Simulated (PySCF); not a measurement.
A GIAO shielding run with PySCF 2.14.0 with density-fitted response routines (density fitting, non-relativistic, gas phase) on `C[Si](C)(C)O[SiH]1NCCN1`, C$_{5}$H$_{16}$N$_{2}$OSi$_{2}$:

```
$ OMP_NUM_THREADS=1 python probes_run.py task.json out

{"job": {"kind": "nmr", "xc": "PBE0", "basis": "pcSseg-1"}, "charge": 0, "multiplicity": 1}
C     -1.931509     1.869963    -0.216858
Si    -1.661228     0.017598    -0.300656
C     -3.172539    -0.859170    -0.969831
C     -1.201492    -0.641246     1.394425
O     -0.413667    -0.292893    -1.381409
Si     1.234200    -0.167594    -1.322187
N      2.096007    -1.372550    -0.429808
C      2.595173    -0.851417     0.829884
C      2.842970     0.642080     0.603003
N      1.774681     1.105209    -0.267828
H     -1.009897     2.361837     0.131206
H     -2.189980     2.278206    -1.206457
H     -2.744604     2.126238     0.480959
H     -3.414116    -0.500904    -1.982646
H     -3.001776    -1.945467    -1.028895
H     -4.050864    -0.686342    -0.327862
H     -0.337574    -0.088839     1.795023
H     -0.933030    -1.708187     1.344708
H     -2.036943    -0.532353     2.104492
H      1.631632    -0.086011    -2.752730
H      1.916483    -2.366981    -0.467192
H      3.533176    -1.345750     1.135507
H      1.872694    -0.984026     1.660919
H      3.845629     0.780499     0.149883
H      2.844274     1.176480     1.568642
H      1.830186     2.076843    -0.546705
```

Hardware: 1 thread of an Arm Neoverse V1, shared host. The job also computes population analyses, field gradients, ring-centre shieldings.

Question: How large is the calculation?

Answer: 96 electrons, 264 basis functions and 1406 auxiliary functions.

Question: How long does it take, and how much memory does it need?

Answer: 99 s of wall time, with 14 SCF cycles and 4 response iterations; peak memory 1.3 GiB. Times on a shared host scatter by some tens of per cent.

Question: And these other runs on the same molecule and hardware: GIAO shielding at WP04/pcSseg-1?

Answer: WP04/pcSseg-1: 264 functions, 2.1 min.
